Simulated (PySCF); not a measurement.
A series of related molecules.

All values: wB97X-D/def2-SVPD (PySCF) at PBE0-D3(BJ)/def2-SVP geometries, gas phase, one conformer each. Core orbitals are frozen in the response; Δα² is half the sum of the squared differences of the principal polarisabilities.

(1) Rank by HOMO–LUMO gap, highest first.
A. `COC[B@@H-]1OC=CC=[O+]1`
B. `CS[B@H-]1OC=CC=[O+]1`
C. `C=CC[B@H-]1OC=CC=[O+]1`

(2) Rank by vertical ionisation energy (ΔSCF), highest first.
A. `CS[B@H-]1OC=CC=[O+]1`
B. `C=CC[B@H-]1OC=CC=[O+]1`
C. `[SiH3]N([SiH3])[B@H-]1OC=CC=[O+]1`

(3) Rank by dipole moment, highest first.
A. `[SiH3:1][N:2]([SiH3:3])[B@H-:4]1[O:5][CH:6]=[CH:7][CH:8]=[O+:9]1` with Si1–N2–B4–O5 -57°, N2–B4–O5–C6 90°, B4–O5–C6–C7 14°, C6–C7–C8–O9 -6°, N2–B4–O9–C8 -90°
B. `[CH3:1][O:2][CH2:3][B@@H-:4]1[O:5][CH:6]=[CH:7][CH:8]=[O+:9]1` with C1–O2–C3–B4 -178°, O2–C3–B4–O5 58°, C3–B4–O5–C6 -92°, B4–O5–C6–C7 -12°, C6–C7–C8–O9 5°, C3–B4–O9–C8 92°
C. `[CH3:1][S:2][B@H-:3]1[O:4][CH:5]=[CH:6][CH:7]=[O+:8]1` with C1–S2–B3–O4 154°, S2–B3–O4–C5 90°, B3–O4–C5–C6 12°, C5–C6–C7–O8 -8°, S2–B3–O8–C7 -88°
D. `[CH2:1]=[CH:2][CH2:3][B@H-:4]1[O:5][CH:6]=[CH:7][CH:8]=[O+:9]1` with C1–C2–C3–B4 -102°, C2–C3–B4–O5 -59°, C3–B4–O5–C6 99°, B4–O5–C6–C7 7°, C6–C7–C8–O9 -4°, C3–B4–O9–C8 -98°

Answers

(1) A (8.19 eV), C (7.58 eV), B (6.95 eV).

(2) C (8.94 eV), B (8.39 eV), A (8.15 eV).

(3) A (4.60 D), C (4.29 D), D (4.07 D), B (3.33 D).

All values together:

```tsv
SMILES	formula	μ (D)	HOMO (eV)	LUMO (eV)	α (Å³)	Δα (Å³)	electrons	α per electron (Å³)	ΔSCF removal energy (eV)
C=CC[B@H-]1OC=CC=[O+]1	C6H9BO2	4.07	-8.27	-0.69	13.51	2.83	66	0.205	8.39
COC[B@@H-]1OC=CC=[O+]1	C5H9BO3	3.33	-8.71	-0.51	12.59	2.02	68	0.185	8.83
CS[B@H-]1OC=CC=[O+]1	C4H7BO2S	4.29	-7.83	-0.89	13.50	5.32	68	0.199	8.15
[SiH3]N([SiH3])[B@H-]1OC=CC=[O+]1	C3H10BNO2Si2	4.60	-8.99	-0.82	17.13	4.36	84	0.204	8.94
```

Conformers: `[CH2:1]=[CH:2][CH2:3][B@H-:4]1[O:5][CH:6]=[CH:7][CH:8]=[O+:9]1` with C1–C2–C3–B4 -102°, C2–C3–B4–O5 -59°, C3–B4–O5–C6 99°, B4–O5–C6–C7 7°, C6–C7–C8–O9 -4°, C3–B4–O9–C8 -98°; `[CH3:1][O:2][CH2:3][B@@H-:4]1[O:5][CH:6]=[CH:7][CH:8]=[O+:9]1` with C1–O2–C3–B4 -178°, O2–C3–B4–O5 58°, C3–B4–O5–C6 -92°, B4–O5–C6–C7 -12°, C6–C7–C8–O9 5°, C3–B4–O9–C8 92°; `[CH3:1][S:2][B@H-:3]1[O:4][CH:5]=[CH:6][CH:7]=[O+:8]1` with C1–S2–B3–O4 154°, S2–B3–O4–C5 90°, B3–O4–C5–C6 12°, C5–C6–C7–O8 -8°, S2–B3–O8–C7 -88°; `[SiH3:1][N:2]([SiH3:3])[B@H-:4]1[O:5][CH:6]=[CH:7][CH:8]=[O+:9]1` with Si1–N2–B4–O5 -57°, N2–B4–O5–C6 90°, B4–O5–C6–C7 14°, C6–C7–C8–O9 -6°, N2–B4–O9–C8 -90°.

Cost: 4 timed runs behind this (TDDFT wB97X-D/def2-SVPD; inputs of 15 to 19 atoms) needed 7 to 14 min of wall time each, on one thread of Intel Xeon at 2.5 GHz. The hosts were shared with other jobs, which can slow a run.
